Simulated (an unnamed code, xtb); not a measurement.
System: C3H3 (charge -1, triplet). SMILES: [CH-]1[CH][CH]1
Geometry from a B3LYP-D3(BJ)/def2-TZVP (unnamed code) optimisation:
```xyz
6

C      0.7764     0.0035    -0.3005
C     -0.3682     0.7239     0.2261
C     -0.3765    -0.7306     0.1876
H      1.8265    -0.0107     0.0089
H     -1.0002     1.4469    -0.3062
H     -1.0166    -1.4171    -0.3820
```
Charge -1, spin multiplicity 3. The extra electron may be unbound, held only by the basis, which has no diffuse functions.

Harmonic wavenumbers from GFN2-xTB (xtb, at its own optimised geometry, which is a saddle point; the negative value is an imaginary mode), cm⁻¹: -478, 792, 847, 884, 982, 1030, 1099, 1112, 1465, 2392, 2573, 2924.

Problem. Give the harmonic wavenumbers at B3LYP-D3(BJ)/def2-TZVP (unnamed code, finite differences of forces, unscaled).

Solution. 720, 806, 826, 920, 957, 970, 1018, 1063, 1351, 2901, 2929, 2951 cm⁻¹. Zero-point energy 24.9 kcal/mol.

Problem. From these and the geometry, give the ideal-gas thermochemistry at 298.15 K and 1 atm (rigid rotor, harmonic oscillator).

Solution. Point group Cs, rotational symmetry number 1. Rotational constants 27.87, 27.58, 14.91 GHz. S(trans) 36.92, S(rot) 20.87, S(vib) 1.20, S(elec, spin only) 2.18, S 61.2 cal/(mol K). H(298) - H(0) 2.66 kcal/mol; G - E(el) 9.3 kcal/mol.
